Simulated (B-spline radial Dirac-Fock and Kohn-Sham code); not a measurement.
## Form factor and incoherent scattering function of Pa⁸⁹⁺

System: the Pa⁸⁹⁺ ion, configuration 1s2.

Input file task.json (cfg lists n, l and occupation; rrms is the nuclear radius in fm):

```json
{"items": [{
  "Z": 91,
  "q": 89,
  "cfg": [[1, 0, 2]],
  "A": 231,
  "rrms": 5.6995,
  "do": ["scatter"],
  "s": [0.0, 0.07, 0.09, 0.12, 0.14, 0.18, 0.23, 0.28, 0.35, 0.44, 0.55, 0.69, 0.86, 1.07, 1.34, 1.67, 2.08, 2.6, 3.25, 4.05, 5.06, 6.32, 7.9],
  "pz": [0, 0.1, 0.14, 0.2, 0.27, 0.38, 0.53, 0.75, 1.0, 1.5, 2.0, 2.9, 4.0, 5.6, 7.8, 11.0, 15.0, 21.0, 30.0, 42.0, 58.0],
  "hv_scatter": [1000, 2000, 8047.8, 10000, 20000, 50000, 100000, 500000]
}]}
```

Command: `python xray_run.py task.json out`

Level of theory: configuration-average Dirac-Fock orbitals; a B-spline atomic structure program. f₀ is the Fourier transform of the spherical electron density, S the Waller-Hartree incoherent function, and s = sin θ/λ.

```tsv
s (Å⁻¹)	f₀	S
0	2.000	0.000
0.07	2.000	0.000
0.09	2.000	0.000
0.12	2.000	0.000
0.14	2.000	0.000
0.18	2.000	0.000
0.23	2.000	0.000
0.28	2.000	0.001
0.35	2.000	0.001
0.44	1.999	0.002
0.55	1.999	0.002
0.69	1.998	0.004
0.86	1.997	0.006
1.07	1.996	0.009
1.34	1.993	0.014
1.67	1.989	0.022
2.08	1.983	0.034
2.6	1.974	0.052
3.25	1.959	0.081
4.05	1.937	0.124
5.06	1.903	0.189
6.32	1.853	0.284
7.9	1.778	0.420
```

f₀ starts at the number of electrons, 2. The sum of ⟨r²⟩ over the electrons is 0.0005340 bohr².

Values without a named source are computed, but for edge energies of neutral atoms, which are taken from tables.
